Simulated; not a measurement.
A search over several starts for the lowest SCF solution of C₂H₆CuN⁺, that is Cu(C2H4)(NH2) with one electron fewer at the given spin, in a small basis.

```yaml
crystal:
  periodic: [false, false, false]
  atoms:
    - {symbol: Cu, position_ang: [0.000262, 0.005146, -0.529914]}
    - {symbol: C, position_ang: [-0.050583, 0.685871, 1.358848]}
    - {symbol: C, position_ang: [0.048441, -0.693731, 1.351343]}
    - {symbol: H, position_ang: [0.834202, 1.317062, 1.494094]}
    - {symbol: H, position_ang: [-1.016744, 1.184035, 1.492501]}
    - {symbol: H, position_ang: [-0.836515, -1.326491, 1.477952]}
    - {symbol: H, position_ang: [1.014396, -1.193520, 1.480450]}
    - {symbol: N, position_ang: [0.001689, 0.009148, -2.312896]}
    - {symbol: H, position_ang: [-0.818721, -0.049784, -2.906925]}
    - {symbol: H, position_ang: [0.823562, 0.062254, -2.905442]}
basis:
  gaussian: {orbitals: def2-SVP}
total_charge: 1
magnetization: {spin_polarized: true, initial_magnetization: 1}
hamiltonian: {xc: pbe0, dispersion: d4}
output: {orbitals: {seedname: orbitals}}
```

```sh
$ dft run in.yaml --threads 4 --pin off --events-out ev --progress --plain --max-ram 3916MiB
```

Output, abridged:

```
Functional definition: PBE0
1096 factors; integrals over basis functions are off by at most 1.6e-3 eV
mean field evaluation 1: about -48258.4107 eV, gradient 6.6e1 eV
mean field evaluation 2: about -47608.4148 eV, gradient 3.6e2 eV
mean field evaluation 4: about -48273.0962 eV, gradient 2.2e1 eV
mean field evaluation 8: about -48274.6312 eV, gradient 4.8e-1 eV
mean field evaluation 16: about -48274.8909 eV, gradient 1.9e-3 eV
mean field -48274.89090492 eV, -1774.0695188596 hartree, gradient 7.9e-5 eV, S^2 0.754456; 0 other end points of the search recorded, 0 dependent functions left out
reference -48274.89095115 eV, -1774.0695205583 hartree; 27, 26 occupied and 76, 77 virtual orbitals, 1096 factors
Total energy: -48275.00947710 eV, -1774.0738763066 hartree
```

It took 2.3 s on 4 threads of Arm Neoverse V2 on a shared host.
